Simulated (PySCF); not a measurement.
C3H3F3, SMILES F[C@H]1CC1(F)F. Atoms are numbered in the order given.

```xyz
9

F      1.6901    -0.0703    -0.8928
C      0.9574     0.2200     0.2105
C     -0.1002     1.3133     0.0835
C     -0.4848    -0.1177     0.1923
F     -0.9883    -0.7396    -0.8819
F     -1.0671    -0.5627     1.3202
H      1.5179     0.1268     1.1487
H     -0.2648     1.9779     0.9364
H     -0.1995     1.7556    -0.9126
```

Geometry: r2SCAN-D4/def2-SVP. The structure was generated by enumeration; whether it is a known compound was not checked.

These are PySCF with M06-2X/def2-TZVP values and carry that method's errors.

ESP charges are fitted to the potential on shells at 1.4 to 2.0 van der Waals radii. Atomic charges (e):

```json
[
 {"atom": "F1", "IAO": "-0.30", "meta-Löwdin": "-0.29", "ESP fit": "-0.17", "Mulliken": "-0.20", "Löwdin": "0.15"},
 {"atom": "C2", "IAO": "0.13", "meta-Löwdin": "0.16", "ESP fit": "0.02", "Mulliken": "0.04", "Löwdin": "-0.29"},
 {"atom": "C3", "IAO": "-0.35", "meta-Löwdin": "-0.29", "ESP fit": "-0.44", "Mulliken": "-0.34", "Löwdin": "-0.17"},
 {"atom": "C4", "IAO": "0.57", "meta-Löwdin": "0.55", "ESP fit": "0.41", "Mulliken": "0.40", "Löwdin": "-0.51"},
 {"atom": "F5", "IAO": "-0.28", "meta-Löwdin": "-0.27", "ESP fit": "-0.17", "Mulliken": "-0.18", "Löwdin": "0.20"},
 {"atom": "F6", "IAO": "-0.29", "meta-Löwdin": "-0.28", "ESP fit": "-0.21", "Mulliken": "-0.19", "Löwdin": "0.18"},
 {"atom": "H7", "IAO": "0.16", "meta-Löwdin": "0.13", "ESP fit": "0.15", "Mulliken": "0.14", "Löwdin": "0.14"},
 {"atom": "H8", "IAO": "0.18", "meta-Löwdin": "0.15", "ESP fit": "0.19", "Mulliken": "0.16", "Löwdin": "0.15"},
 {"atom": "H9", "IAO": "0.18", "meta-Löwdin": "0.15", "ESP fit": "0.22", "Mulliken": "0.17", "Löwdin": "0.16"}
]
```

Computed Mayer and Wiberg (Löwdin basis) orders of the bonds:
```
bond   Mayer  Wiberg
-----  -----  ------
F1–C2   1.01    1.70
C2–C3   0.88    1.21
C2–C4   0.99    1.20
C3–C4   0.98    1.25
C4–F5   1.08    1.73
C4–F6   1.06    1.72
C2–H7   0.96    0.85
C3–H8   0.93    0.86
C3–H9   0.94    0.85
```
